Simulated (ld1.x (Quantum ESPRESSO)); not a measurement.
## Scattering properties, TM potential for Bk

* Element: Bk
* Generator: ld1.x (Quantum ESPRESSO) 7.5
* Type: norm-conserving Troullier–Martins (Kleinman–Bylander form)
* Functional: LDA (PZ)
* Relativity: scalar-relativistic
* Frozen core: [Xe] 4f14 5d10 5f8
* Valence charge: 11
* Reference configuration: 6s2 6p6 6d1 7s2 7p0
* Partial waves: 6p (bound): rc 2.20 bohr; 6d (bound): rc 3.25 bohr; 6s (bound): rc 1.75 bohr
* Local potential: the s channel
* Core correction: none

Occupied shells without a wave of their own: 7s. They enter only through the test configuration that unscreens the potential.

The phase is arctan(r·u′/u) with u = r·R(r), unwrapped; energies in Ry, scanned from -6 to 5 Ry. A pole is an energy at which the radial function vanishes at the test radius. The pseudo phase is shifted by a multiple of π to meet the all-electron one at the reference energy, and phase errors are pseudo minus all-electron; the curves can meet again beyond the range given. Levels narrower than the energy grid can be missing from the lists of poles. n/a: not evaluated, since a narrow level or a reset projector energy made the automatic matching unsafe.

```csv
channel,radius (bohr),reference energy (Ry),"poles, all-electron","poles, pseudo",unbroken range about the reference energy with phases within 0.05 rad,phase error 1 Ry above the reference energy (rad)
s,3.56,-4.29,0.77,"0.59, 4.80",n/a,n/a
p,3.56,-1.96,"-1.92, 2.06","-1.92, 1.90",below 0.1,-0.001
d,3.56,-0.15,"0.29, 4.07","0.29, 3.85",below 1.6,-0.004
```

The potential misses its own reference levels by up to 0.4 eV.

Phases in the d channel:

```
E (Ry)  all-electron  pseudo
 -6.00         1.455   1.455
 -5.74         1.452   1.452
 -5.48         1.449   1.449
 -5.22         1.446   1.446
 -4.96         1.443   1.443
 -4.70         1.439   1.439
 -4.44         1.435   1.435
 -4.18         1.431   1.431
 -3.92         1.426   1.426
 -3.66         1.421   1.421
 -3.40         1.415   1.415
 -3.14         1.408   1.408
 -2.88         1.400   1.400
 -2.62         1.391   1.391
 -2.36         1.380   1.380
 -2.10         1.367   1.367
 -1.84         1.351   1.351
 -1.58         1.330   1.330
 -1.32         1.301   1.300
 -1.06         1.256   1.256
 -0.80         1.178   1.178
 -0.54         0.991   0.991
 -0.28         0.123   0.123
 -0.02        -1.253  -1.253
  0.24        -1.542  -1.543
  0.50        -1.659  -1.661
  0.76        -1.744  -1.746
  1.02        -1.831  -1.837
  1.28        -1.956  -1.970
  1.54        -2.196  -2.240
  1.80        -2.818  -2.971
  2.06        -3.805  -3.933
  2.32        -4.260  -4.318
  2.58        -4.442  -4.477
  2.84        -4.537  -4.562
  3.10        -4.596  -4.617
  3.36        -4.637  -4.657
  3.62        -4.669  -4.689
  3.88        -4.695  -4.716
  4.14        -4.718  -4.741
  4.40        -4.740  -4.766
  4.66        -4.761  -4.794
  4.92        -4.783  -4.826
```

Timing: the run behind this took 4.5 s (wall time) on one thread (processor not recorded).
